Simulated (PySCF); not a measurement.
C₃H₅ClOSi, SMILES Cl[Si@@H]1CC=CO1. Heavy atoms are numbered as in [Cl:1][Si@@H:2]1[CH2:3][CH:4]=[CH:5][O:6]1. Hydrogens are named by the atom that carries them.

Geometry: B3LYP-D3(BJ)/def2-SVP. The structure was generated by enumeration; whether it is a known compound was not checked. Other conformers were not sampled.

These are PBE/def2-TZVP (PySCF) values and carry that method's errors.

ESP charges are fitted to the potential on shells at 1.4 to 2.0 van der Waals radii. Atomic charges (e), one atom of each kind:

```tsv
atom	Mulliken	IAO	meta-Löwdin	ESP fit
Cl1	-0.22	-0.30	-0.28	-0.12
Si2 (SiH)	0.48	1.10	0.96	0.25
C3 (CH2)	-0.27	-0.57	-0.46	-0.07
C4 (CH)	-0.21	-0.24	-0.20	-0.19
C5 (CH)	0.04	0.03	0.06	-0.09
O6	-0.29	-0.56	-0.53	-0.19
H on Si2	-0.01	-0.12	-0.09	0.00
H on C3	0.12	0.17	0.14	0.08
H on C4	0.12	0.16	0.13	0.11
H on C5	0.12	0.17	0.13	0.16
```

Problem. Give the Mayer and Wiberg (Löwdin basis) orders of the bonds. (Estimate from the structure and the level; the computed values follow.)

Solution. 
| bond | Mayer | Wiberg |
|---|---|---|
| Cl1–Si2 | 1.19 | 1.83 |
| Si2–C3 | 1.00 | 1.09 |
| C3–C4 | 1.01 | 1.24 |
| C4–C5 | 1.84 | 2.01 |
| Si2–O6 | 1.10 | 1.38 |
| C5–O6 | 1.08 | 1.58 |
